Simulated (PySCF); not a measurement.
## Cm(83+): ionisation energy

Cm(83+) [Ne] 3s2 3p1 (2P) → Cm(84+) [Ne] 3s2 (1S), as a difference of total energies. Calculation: PySCF 2.14, in an even-tempered Gaussian basis (16 s from 30 bohr⁻², ratio 2.5; 10 p from 39 bohr⁻², ratio 2.5; 4 d from 150 bohr⁻², ratio 2.7; 4 f from 220 bohr⁻², ratio 2.7); no relativity, point nucleus. Correlated levels: outer shells: 1s2 frozen; virtual orbitals above 40 to 60 times the deepest correlated orbital energy dropped. The calculations carry no spin-orbit coupling.

```json
{"method": "UHF", "ionisation energy (eV)": "11266.5"}
{"method": "MP2 (outer shells)", "ionisation energy (eV)": "11266.0"}
{"method": "SCS-MP2 (outer shells)", "ionisation energy (eV)": "11265.6"}
{"method": "CCSD (outer shells)", "ionisation energy (eV)": "11265.2"}
{"method": "CCSD(T) (outer shells)", "ionisation energy (eV)": "11265.2"}
```

A first-order spin-orbit estimate (lowest level to lowest level, LS coupling) adds 425.6 eV.

The gap to the reference is mostly relativistic.

First order in ζ underestimates the shift of j = l − 1/2 levels at high Z.

For comparison: 12950 ± 190 eV (theoretical estimate listed by NIST; NIST Atomic Spectra Database, ionization energies).
